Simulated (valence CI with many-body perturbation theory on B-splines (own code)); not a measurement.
E1 transitions of Fl9+

Level of theory: configuration interaction combined with many-body perturbation theory (CI+MBPT): five valence electrons over a frozen Dirac-Fock core [Rn] 5f14, radial functions for each j: 7 s, 7 p, 8 d, 6 f, 4 g, 1 h, with the one-electron correlation potential Σ1, the two-electron term Σ2, the three-electron term Σ3, Breit, model QED; selected CI, second order for the rest, scaled by the run's own slope (own B-spline code, finite nucleus).

No measured spectrum was set against this ion. As an estimate, terms of the open shell hold to 2 to 4 % of their energy, and close levels can change places. Among the levels kept, up to 1400 cm⁻¹ of a level comes from second order outside the variational space, and about a tenth of that is noise between levels of different J, which matters for small intervals. Excitations out of the core, of the other parity, are not computed and may begin above about 41.2 eV (a cautious bound); beyond it only levels of the ground parity were kept, without lifetimes. The start configuration was taken from a lighter ion of the sequence.

Lines 201 to 250 of 518 in falling wavelength, among levels below 332690 cm⁻¹, chosen from the strongest by gf and those to the six lowest levels. Wavelengths and rates use the calculated energies, so an error of 2000 cm⁻¹ moves a line at 80.28 nm by 1.6 % and its rate by three times that or more. Electric multipoles are in the length gauge, E1 and E2 with the static RPA response of the core. Weak lines are less certain than strong ones. Lines between different terms over intervals too small for the method are left out, as are lines whose strength nearly cancels. Where a level lies close to another of its J and parity, the split of strength between their lines is uncertain. The highest levels of a list are the least certain.

Levels are named by their leading jj configuration (3d3/2^4 stands for four electrons in 3d with j = 3/2), which in mixed levels can hold well under half, so a name can repeat and another be missing. Letters in brackets count levels of one name in rising energy.

| λ vac (nm) | Upper | Lower | A (s⁻¹) | log gf | Branch % |
| --- | --- | --- | --- | --- | --- |
| 80.28 | (6d3/2^3 6d5/2 7p1/2) J=3/2 [b] | (6d3/2^3 6d5/2 7s) J=5/2 [a] | 1.19e+09 | -0.34 | 12.8 |
| 80.25 | (6d3/2^2 6d5/2^2 7p1/2) J=5/2 [d] | (6d3/2^2 6d5/2^2 7s) J=7/2 [c] | 6.18e+08 | -0.45 | 3.2 |
| 80.12 | (6d3/2^3 6d5/2 7p1/2) J=7/2 [b] | (6d3/2 6d5/2^4) J=7/2 [b] | 4.69e+07 | -1.44 | 0.4 |
| 79.97 | (6d3/2^2 6d5/2^2 7p1/2) J=7/2 [c] | (6d3/2^2 6d5/2^2 7s) J=7/2 [b] | 1.79e+07 | -1.86 | 0.2 |
| 79.92 | (6d3/2^2 6d5/2^2 7p1/2) J=3/2 [c] | (6d3/2^2 6d5/2^2 7s) J=5/2 [c] | 8.15e+08 | -0.51 | 5.9 |
| 79.82 | (6d3/2^2 6d5/2^2 7p1/2) J=13/2 | (6d3/2^2 6d5/2^2 7s) J=11/2 [a] | 1.85e+08 | -0.61 | 4.6 |
| 79.59 | (6d3/2^2 6d5/2^2 7p1/2) J=7/2 [d] | (6d3/2^2 6d5/2^2 7s) J=9/2 [b] | 3.48e+08 | -0.58 | 2.3 |
| 79.48 | (6d3/2^2 6d5/2^2 7p1/2) J=9/2 [b] | (6d3/2^2 6d5/2^2 7s) J=11/2 [a] | 7.95e+08 | -0.12 | 8.5 |
| 79.33 | (6d3/2^3 6d5/2 7p1/2) J=7/2 [b] | (6d3/2^3 6d5/2 7s) J=9/2 | 9.20e+08 | -0.16 | 8.2 |
| 79.06 | (6d3/2^2 6d5/2^2 7p1/2) J=7/2 [b] | (6d3/2^2 6d5/2^2 7s) J=7/2 [a] | 2.37e+08 | -0.75 | 2.5 |
| 78.80 | (6d3/2^2 6d5/2^2 7p1/2) J=3/2 [c] | (6d3/2^2 6d5/2^2 7s) J=5/2 [b] | 7.54e+07 | -1.55 | 0.5 |
| 78.73 | (6d3/2^3 6d5/2 7p1/2) J=7/2 [b] | (6d3/2^3 6d5/2 7s) J=7/2 [a] | 5.97e+07 | -1.35 | 0.5 |
| 78.71 | (6d3/2^3 6d5/2 7p1/2) J=7/2 [b] | (6d3/2 6d5/2^4) J=5/2 [b] | 8.63e+06 | -2.19 | 0.1 |
| 78.69 | (6d3/2^2 6d5/2^2 7p1/2) J=3/2 [c] | (6d3/2^2 6d5/2^2 7s) J=3/2 [b] | 3.08e+07 | -1.94 | 0.2 |
| 78.50 | (6d3/2^3 6d5/2 7p1/2) J=5/2 [b] | (6d3/2 6d5/2^4) J=7/2 [b] | 2.24e+08 | -0.91 | 1.5 |
| 78.48 | (6d3/2^2 6d5/2^2 7p1/2) J=1/2 [b] | (6d3/2^2 6d5/2^2 7s) J=3/2 [a] | 5.12e+08 | -1.02 | 4.2 |
| 78.33 | (6d3/2^2 6d5/2^2 7p1/2) J=5/2 [b] | (6d3/2^2 6d5/2^2 7s) J=7/2 [a] | 6.64e+08 | -0.44 | 4.8 |
| 78.30 | (6d3/2^2 6d5/2^2 7p1/2) J=3/2 [b] | (6d3/2^2 6d5/2^2 7s) J=1/2 [a] | 1.57e+08 | -1.24 | 2.9 |
| 78.27 | (6d3/2^2 6d5/2^2 7p1/2) J=5/2 [c] | (6d5/2^5) J=5/2 | 2.27e+07 | -1.90 | 0.3 |
| 78.00 | (6d3/2^2 6d5/2^2 7p1/2) J=11/2 [b] | (6d3/2^2 6d5/2^2 7s) J=13/2 | 1.45e+09 | 0.20 | 8.4 |
| 77.99 | (6d3/2^3 6d5/2 7p1/2) J=3/2 [a] | (6d3/2^2 6d5/2^3) J=3/2 [c] | 2.20e+07 | -2.10 | 0.7 |
| 77.94 | (6d3/2^2 6d5/2^2 7p1/2) J=7/2 [d] | (6d3/2^2 6d5/2^2 7s) J=5/2 [b] | 4.86e+07 | -1.45 | 0.3 |
| 77.86 | (6d3/2^2 6d5/2^2 7p1/2) J=7/2 [b] | (6d3/2^2 6d5/2^2 7s) J=5/2 [a] | 4.86e+07 | -1.45 | 0.5 |
| 77.82 | (6d3/2^2 6d5/2^2 7p1/2) J=5/2 [d] | (6d3/2^2 6d5/2^2 7s) J=5/2 [c] | 2.19e+07 | -1.92 | 0.1 |
| 77.67 | (6d3/2^2 6d5/2^2 7p1/2) J=11/2 [a] | (6d3/2^2 6d5/2^2 7s) J=9/2 [a] | 1.68e+08 | -0.74 | 3.9 |
| 77.63 | (6d3/2^2 6d5/2^2 7p1/2) J=7/2 [b] | (6d3/2^2 6d5/2^2 7s) J=9/2 [a] | 5.00e+08 | -0.44 | 5.2 |
| 77.34 | (6d3/2^2 6d5/2^2 7p1/2) J=3/2 [b] | (6d3/2^2 6d5/2^2 7s) J=5/2 [a] | 2.06e+07 | -2.13 | 0.4 |
| 77.16 | (6d3/2^3 6d5/2 7p1/2) J=5/2 [b] | (6d3/2^3 6d5/2 7s) J=7/2 [a] | 6.33e+08 | -0.47 | 4.3 |
| 77.15 | (6d3/2^2 6d5/2^2 7p1/2) J=5/2 [b] | (6d3/2^2 6d5/2^2 7s) J=5/2 [a] | 2.77e+08 | -0.83 | 2.0 |
| 76.66 | (6d3/2^2 6d5/2^2 7p1/2) J=5/2 [d] | (6d3/2^2 6d5/2^2 7s) J=3/2 [b] | 7.06e+07 | -1.43 | 0.4 |
| 76.59 | (6d3/2^3 6d5/2 7p1/2) J=7/2 [b] | (6d3/2^3 6d5/2 7s) J=5/2 [a] | 1.04e+08 | -1.14 | 0.9 |
| 76.23 | (6d3/2^3 6d5/2 7p1/2) J=7/2 [b] | (6d3/2 6d5/2^4) J=9/2 | 1.93e+07 | -1.87 | 0.2 |
| 76.21 | (6d3/2^2 6d5/2^2 7p1/2) J=9/2 [c] | (6d3/2^2 6d5/2^2 7s) J=11/2 [a] | 4.22e+08 | -0.43 | 4.0 |
| 76.09 | (6d3/2^2 6d5/2^2 7p1/2) J=7/2 [d] | (6d3/2^2 6d5/2^2 7s) J=7/2 [b] | 7.05e+06 | -2.31 | 0.0 |
| 75.37 | (6d3/2^2 6d5/2^2 7p1/2) J=5/2 [c] | (6d3/2^2 6d5/2^2 7s) J=7/2 [a] | 8.03e+07 | -1.39 | 1.0 |
| 75.10 | (6d3/2^3 6d5/2 7p1/2) J=5/2 [b] | (6d3/2^3 6d5/2 7s) J=5/2 [a] | 1.26e+08 | -1.19 | 0.8 |
| 75.03 | (6d3/2^2 6d5/2^2 7p1/2) J=11/2 [b] | (6d3/2^2 6d5/2^2 7s) J=11/2 [a] | 2.01e+07 | -1.69 | 0.1 |
| 74.96 | (6d3/2^2 6d5/2^2 7p1/2) J=5/2 [d] | (6d3/2^2 6d5/2^2 7s) J=7/2 [b] | 3.20e+08 | -0.79 | 1.6 |
| 74.55 | (6d3/2^3 6d5/2 7p1/2) J=5/2 [a] | (6d3/2^3 6d5/2 7s) J=3/2 [a] | 1.62e+08 | -1.09 | 7.9 |
| 74.49 | (6d3/2^2 6d5/2^2 7p1/2) J=1/2 [b] | (6d3/2^2 6d5/2^2 7s) J=1/2 [a] | 5.95e+07 | -2.00 | 0.5 |
| 74.27 | (6d3/2^2 6d5/2^2 7p1/2) J=5/2 [c] | (6d3/2^2 6d5/2^2 7s) J=5/2 [a] | 1.10e+08 | -1.26 | 1.3 |
| 73.97 | (6d3/2^2 6d5/2^2 7p1/2) J=7/2 [c] | (6d3/2^2 6d5/2^2 7s) J=7/2 [a] | 1.64e+08 | -0.97 | 1.7 |
| 73.01 | (6d3/2^2 6d5/2^2 7p1/2) J=9/2 [c] | (6d3/2^2 6d5/2^2 7s) J=7/2 [a] | 1.23e+08 | -1.01 | 1.2 |
| 72.94 | (6d3/2^2 6d5/2^2 7p1/2) J=5/2 [d] | (6d3/2^2 6d5/2^2 7s) J=3/2 [a] | 4.32e+07 | -1.68 | 0.2 |
| 72.92 | (6d3/2^2 6d5/2^2 7p1/2) J=7/2 [c] | (6d3/2^2 6d5/2^2 7s) J=5/2 [a] | 8.08e+06 | -2.29 | 0.1 |
| 72.71 | (6d3/2^2 6d5/2^2 7p1/2) J=7/2 [c] | (6d3/2^2 6d5/2^2 7s) J=9/2 [a] | 2.76e+08 | -0.76 | 2.9 |
| 72.46 | (6d3/2^3 6d5/2 7p1/2) J=3/2 [b] | (6d3/2^3 6d5/2 7s) J=3/2 [a] | 4.85e+07 | -1.82 | 0.5 |
| 72.44 | (6d3/2^2 6d5/2^2 7p1/2) J=5/2 [a] | (6d3/2^3 6d5/2 7s) J=5/2 [b] | 9.09e+07 | -1.37 | 2.0 |
| 72.43 | (6d3/2^3 6d5/2 7p1/2) J=3/2 [b] | (6d3/2^2 6d5/2^3) J=5/2 [d] | 2.15e+07 | -2.17 | 0.2 |
| 72.09 | (6d3/2^3 6d5/2 7p1/2) J=5/2 [a] | (6d3/2^2 6d5/2^3) J=3/2 [c] | 1.05e+07 | -2.31 | 0.5 |

Run time: the calculation behind this took 22 min of wall time on one thread of Intel Xeon at 2.3 GHz. The host was shared with other jobs, which can slow a run.
